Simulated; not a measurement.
`[CH3][In]([NH2])[Br]` + `CNC` → `C[N](C)[In]([CH3])[Br]` + NH₃  (ligand exchange at the In–N bond)

Calculated with an electronic-structure code (gas phase, PBE0-D4/def2-TZVP geometries, no zero-point term in ΔE). CBS: MP2 limit from def2 TZ/QZ plus the TZ coupled-cluster correction, frozen cores. This one scheme is used for every species. Functionals use def2-TZVPP. HSE06 is defined as in plane-wave codes. def2 core potentials past Kr. For Br, In outer-core shells are correlated without core-valence functions, which leaves a few kJ/mol of doubt a bond. Scalar relativity is left out up to krypton. One conformer a species, not always the lowest.

`[CH3][In]([NH2])[Br]`:

Z-matrix (Å, degrees):
```
C
In 1 2.128
H 1 1.090 2 108.8
H 1 1.090 2 108.9 3 118.4
H 1 1.089 2 111.0 3 -120.8
N 2 2.004 1 132.2 3 119.0
Br 2 2.493 1 118.3 3 -54.7
H 6 1.008 2 120.7 1 27.2
H 6 1.009 2 117.7 1 167.7
```

`CNC`:

```xyz
10

C    -0.680   -0.194   -0.980
N     0.132    0.678   -0.164
C     0.517    0.073    1.090
H    -0.897    0.285   -1.937
H    -1.636   -0.376   -0.479
H    -0.221   -1.177   -1.180
H     0.957    0.958   -0.677
H    -0.375   -0.095    1.702
H     1.174    0.746    1.644
H     1.028   -0.899    0.981
```

`C[N](C)[In]([CH3])[Br]`:

Z-matrix (Å, degrees):
```
C
N 1 1.439
H 1 1.101 2 111.7
H 1 1.094 2 111.4 3 120.1
H 1 1.101 2 111.7 3 -119.8
C 2 1.439 1 113.2 3 59.9
In 2 2.003 1 122.6 3 -119.9
H 6 1.091 2 111.0 1 180.0
H 6 1.101 2 111.5 1 -59.8
H 6 1.101 2 111.5 1 59.8
C 7 2.129 2 129.7 1 -0.1
Br 7 2.490 2 110.1 1 179.9
H 11 1.090 7 109.0 2 112.8
H 11 1.090 7 109.0 2 -128.5
H 11 1.089 7 110.7 2 -7.8
```

NH₃:

Cartesian coordinates in Å:
```
N -0.163 0.214 0.084
H 0.312 0.420 -0.787
H 0.552 -0.004 0.767
H -0.701 -0.631 -0.064
```

```csv
species,HSE06 energy (Eh)
`[CH3][In]([NH2])[Br]`,-2859.85336
`CNC`,-135.04139
`C[N](C)[In]([CH3])[Br]`,-2938.37986
NH₃,-56.51254
```

Problem. Work out ΔE.

Solution. ΔE = (-2938.37986) + (-56.51254) − (-2859.85336) − (-135.04139) = 0.00235 Eh = +0.06 eV. CCSD(T)/CBS gives -0.06 eV.

Largest T1 diagnostic among the species: 0.013.

In def2-TZVPP, CCSD(T) changes the Hartree–Fock value by −0.23 eV (the triples alone add −0.04 eV) and MP2 changes it by −0.27 eV. Leaving LDA and LC-ωPBE aside and taking each functional with its dispersion term where it has one, the values, not all of them listed here, spread over 0.06 eV, from BLYP-D4 to ωB97X-V. LDA lies −0.08 eV from PBE without D4. The D4 term adds −0.10 eV with B3LYP and −0.06 eV with PBE0; it sums over pairs of atoms, weighted by their polarisabilities, and B3LYP, whose exchange is more repulsive, gets the larger term.

B3LYP here is the variant with VWN-RPA as its local correlation; programs differ in this.

Wall times of runs on species here (4 to 15 atoms): BLYP-D4/def2-TZVPP single point (4 runs), 0.46 to 2.2 s each on 2 to 4 threads, plus one NVIDIA H100 GPU for one of the runs; LC-wPBE/def2-TZVPP single point (2 runs), 0.75 to 3.5 s each on 2 threads, plus one NVIDIA H100 GPU for one of the runs; CCSD(T)/def2-TZVPP single point (4 runs), 1.6 to 52 s each on 2 to 4 threads, plus one NVIDIA H100 GPU for one of the runs; PBE0-D4/def2-TZVP vibrational analysis (3 runs), 7.5 to 83 s each on 2 to 4 threads. They ran on AMD EPYC 7R13 or Intel Xeon 6975P-C (where recorded). Some hosts and some GPUs were shared with other jobs. The program was a development build.
